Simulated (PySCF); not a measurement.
C2H6N (SMILES C[CH-]N), charge -1, singlet, geometry from GFN2-xTB; PySCF with HF/def2-SVP, IEF-PCM(2-propanol).

PySCF was given this input:
```python
from pyscf import gto, scf, solvent

mol = gto.M(
    atom='''
C     1.173794   -0.298885   -0.030648
C    -0.000619    0.690498   -0.119470
N    -1.281756   -0.073605    0.018756
H     2.131807    0.237138    0.010824
H     1.167587   -1.007128    0.848546
H     1.205745   -0.944680   -0.924685
H     0.048015    1.289231    0.846587
H    -1.253289   -0.753268    0.806942
H    -1.366625   -0.655738   -0.818802
''',
    basis='def2-svp',
    charge=-1,
    spin=0,
    verbose=4,
)

mf = scf.RHF(mol)
mf = mf.PCM()
mf.with_solvent.method = 'IEF-PCM'
mf.with_solvent.eps = 19.264
mf.kernel()
```

Task: What does PySCF print? Leave out banner, timings and long lists.

Result: 
```
PySCF version 2.14.0

[INPUT] verbose = 4
[INPUT] num. atoms = 9
[INPUT] num. electrons = 26
[INPUT] charge = -1
[INPUT] spin (= nelec alpha-beta = 2S) = 0
[INPUT] symmetry False subgroup None
[INPUT] Mole.unit = angstrom
[INPUT] Symbol           X                Y                Z      unit          X                Y                Z       unit  Magmom
[INPUT]  1 C      1.173794000000  -0.298885000000  -0.030648000000 AA    2.218149186658  -0.564810792741  -0.057916326266 Bohr   0.0
[INPUT]  2 C     -0.000619000000   0.690498000000  -0.119470000000 AA   -0.001169740471   1.304852109560  -0.225765580102 Bohr   0.0
[INPUT]  3 N     -1.281756000000  -0.073605000000   0.018756000000 AA   -2.422167798518  -0.139093291399   0.035443703192 Bohr   0.0
[INPUT]  4 H      2.131807000000   0.237138000000   0.010824000000 AA    4.028531380431   0.448125873727   0.020454395572 Bohr   0.0
[INPUT]  5 H      1.167587000000  -1.007128000000   0.848546000000 AA    2.206419656603  -1.903196092381   1.603519544095 Bohr   0.0
[INPUT]  6 H      1.205745000000  -0.944680000000  -0.924685000000 AA    2.278527826064  -1.785186475354  -1.747401401493 Bohr   0.0
[INPUT]  7 H      0.048015000000   1.289231000000   0.846587000000 AA    0.090735199871   2.436293501299   1.599817570617 Bohr   0.0
[INPUT]  8 H     -1.253289000000  -0.753268000000   0.806942000000 AA   -2.368372964930  -1.423470218399   1.524899378409 Bohr   0.0
[INPUT]  9 H     -1.366625000000  -0.655738000000  -0.818802000000 AA   -2.582546964984  -1.239165229470  -1.547311530246 Bohr   0.0

nuclear repulsion = 74.8244020873167
number of shells = 36
number of NR pGTOs = 114
number of NR cGTOs = 72
basis = def2-svp
ecp = {}

******** <class 'pyscf.solvent._attach_solvent.PCMRHF'> ********
method = PCMRHF
initial guess = minao
damping factor = 0
level_shift factor = 0
DIIS = <class 'pyscf.scf.diis.CDIIS'>
diis_start_cycle = 1
diis_space = 8
diis_damp = 0
SCF conv_tol = 1e-09
SCF conv_tol_grad = None
SCF max_cycles = 50
direct_scf = True
direct_scf_tol = 1e-13
******** <class 'pyscf.solvent.pcm.PCM'> (In testing) ********

WARN: PCM is an experimental feature. It is still in testing.
Features and APIs may be changed in the future.

lebedev_order = 29 (302 grids per sphere)
eps = 19.264
frozen = False
Set gradient conv threshold to 3.16228e-05
Initial guess from minao.
PCM E_diel = -0.000271954079072496
Solvent Energy = -0.000271954079072496
init E= -133.481745209847
  HOMO = -0.12855528369056  LUMO = 0.130987400991356  gap/eV = 7.06252
PCM E_diel = -0.116043511171821
Solvent Energy = -0.116043511171821
cycle= 1 E= -133.505048439899  delta_E= -0.0233  |g|= 0.361  |ddm|= 2.81
  HOMO = -0.168356028384099  LUMO = 0.20906188444435  gap/eV = 10.27006
PCM E_diel = -0.107857534553265
Solvent Energy = -0.107857534553265
cycle= 2 E= -133.542448287117  delta_E= -0.0374  |g|= 0.137  |ddm|= 0.594
  HOMO = -0.220617851095549  LUMO = 0.204533389280263  gap/eV = 11.56895
PCM E_diel = -0.11082641565735
Solvent Energy = -0.11082641565735
cycle= 3 E= -133.547911447202  delta_E= -0.00546  |g|= 0.0439  |ddm|= 0.243
  HOMO = -0.214839573706481  LUMO = 0.207017618731477  gap/eV = 11.47932
PCM E_diel = -0.110790483190125
Solvent Energy = -0.110790483190125
cycle= 4 E= -133.548732613681  delta_E= -0.000821  |g|= 0.00841  |ddm|= 0.0914
  HOMO = -0.214520576765805  LUMO = 0.206949825920649  gap/eV = 11.46879
PCM E_diel = -0.110993648157306
Solvent Energy = -0.110993648157306
cycle= 5 E= -133.548793003724  delta_E= -6.04e-05  |g|= 0.00339  |ddm|= 0.0454
  HOMO = -0.215035606618592  LUMO = 0.206968856352345  gap/eV = 11.48333
PCM E_diel = -0.111082611587361
Solvent Energy = -0.111082611587361
cycle= 6 E= -133.548801622191  delta_E= -8.62e-06  |g|= 0.00127  |ddm|= 0.0184
  HOMO = -0.214947524156633  LUMO = 0.206980138191862  gap/eV = 11.48124
PCM E_diel = -0.111124050393468
Solvent Energy = -0.111124050393468
cycle= 7 E= -133.548803199624  delta_E= -1.58e-06  |g|= 0.000279  |ddm|= 0.0101
  HOMO = -0.2149614422154  LUMO = 0.206977913570344  gap/eV = 11.48155
PCM E_diel = -0.111128970966358
Solvent Energy = -0.111128970966358
cycle= 8 E= -133.548803292861  delta_E= -9.32e-08  |g|= 7.16e-05  |ddm|= 0.00234
  HOMO = -0.214955502872971  LUMO = 0.206980105756265  gap/eV = 11.48145
PCM E_diel = -0.111128057720459
Solvent Energy = -0.111128057720459
cycle= 9 E= -133.548803299019  delta_E= -6.16e-09  |g|= 2.32e-05  |ddm|= 0.000481
  HOMO = -0.214954941724555  LUMO = 0.206979468009123  gap/eV = 11.48142
PCM E_diel = -0.111127570208808
Solvent Energy = -0.111127570208808
cycle= 10 E= -133.548803299599  delta_E= -5.8e-10  |g|= 8.92e-06  |ddm|= 0.000142
  HOMO = -0.214954646444314  LUMO = 0.206980043488601  gap/eV = 11.48143
PCM E_diel = -0.111127438334708
Solvent Energy = -0.111127438334708
Extra cycle  E= -133.548803299655  delta_E= -5.6e-11  |g|= 4.52e-06  |ddm|= 3.21e-05
converged SCF energy = -133.548803299655
```
